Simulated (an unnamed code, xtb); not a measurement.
Bond length: GFN2-xTB against PBE0 for 16 species with Si–H bonds (Å; each level at its own relaxed geometries; xtb for GFN2-xTB; the unnamed code for the rest; where no basis is named, def2-TZVP; DFT functionals carry a dispersion term only where D3 is named).

```tsv
species	quantity	GFN2-xTB	PBE0	GFN2-xTB − PBE0
C2H9NSi (SMILES CCN[SiH3]), singlet	mean Si–H bond	1.466	1.490	-0.024
[H8NSi2]+ (SMILES [SiH3][NH2+][SiH3]), singlet	mean Si–H bond	1.455	1.474	-0.018
F2H4Si3, F[Si]1(F)[SiH2][SiH2]1 (C2v), singlet	mean Si–H bond	1.472	1.486	-0.014
C3H10Si (SMILES CC[SiH2]C), singlet	mean Si–H bond	1.470	1.493	-0.023
C2H8F2Si2, C[Si](C)(F)[SiH2]F (Cs), singlet	mean Si–H bond	1.462	1.488	-0.027
C2H6Cl2Si (SMILES ClC[SiH2]CCl), singlet	mean Si–H bond	1.463	1.487	-0.024
H6O3Si2 (SMILES O[Si](O)(O)[SiH3]), singlet	mean Si–H bond	1.469	1.488	-0.019
C2H9FSi2 (SMILES C[SiH2][C@@H](F)[SiH3]), singlet	mean Si–H bond	1.464	1.487	-0.023
C2H11NSi2 (SMILES C[C@H](N)[SiH2][SiH3]), singlet	mean Si–H bond	1.468	1.491	-0.023
H2O2Si2, bonds 2 H–Si, 4 O–Si (C2v), singlet	mean Si–H bond	1.447	1.480	-0.033
C2H7ClSi (SMILES C[C@@H]([SiH3])Cl), singlet	mean Si–H bond	1.462	1.486	-0.024
Cl2H4OSi2 (SMILES O[Si]([SiH3])(Cl)Cl), singlet	mean Si–H bond	1.465	1.485	-0.020
C2H5ClSi (SMILES C=C([SiH3])Cl), singlet	mean Si–H bond	1.462	1.485	-0.022
C2H10Si2 (SMILES C[SiH2]C[SiH3]), singlet	mean Si–H bond	1.468	1.489	-0.022
C2H6Si (SMILES C=C[SiH3]), singlet	mean Si–H bond	1.465	1.488	-0.023
C2H5NSi (SMILES C[SiH2]C#N), singlet	mean Si–H bond	1.465	1.482	-0.017
```

Over these rows GFN2-xTB lies above PBE0 in 0 and below it in 16. Mean signed difference -0.022 Å (median -0.023), mean absolute 0.022 Å. Range: -0.033 (H2O2Si2, bonds 2 H–Si, 4 O–Si (C2v), singlet) to -0.014 (F2H4Si3, F[Si]1(F)[SiH2][SiH2]1 (C2v), singlet); nearest: F2H4Si3, F[Si]1(F)[SiH2][SiH2]1 (C2v), singlet.

PBE0 is itself an approximate functional, so these are differences between two approximations. How the rows were picked: each rests on the lowest structure that PBE0 found for a species, here main-group singlets alone whose bonds of this kind lie within 0.06 Å of each other, and only if it has the bonds drawn (isomer and cluster sets apart). 142 such values of this class stand on points that pass the checks (modes over 15 cm⁻¹, clear bonding, no singlet with degenerate open orbitals and, where defined, T1 under 0.022 for singlets or 0.03 for open shells and <S²> within 0.1 of the pure value); species with a large T1 in CCSD(T) are not taken. For 77 of them GFN2-xTB reaches like points (same bonds, angles within 12°, torsions within 30°, angle sums at three-coordinate atoms within 8°) that pass too; the other 65 are left out, so the spread may be understated. These 16, one a species, are a random draw from those not tabulated elsewhere. Differences are taken before rounding.
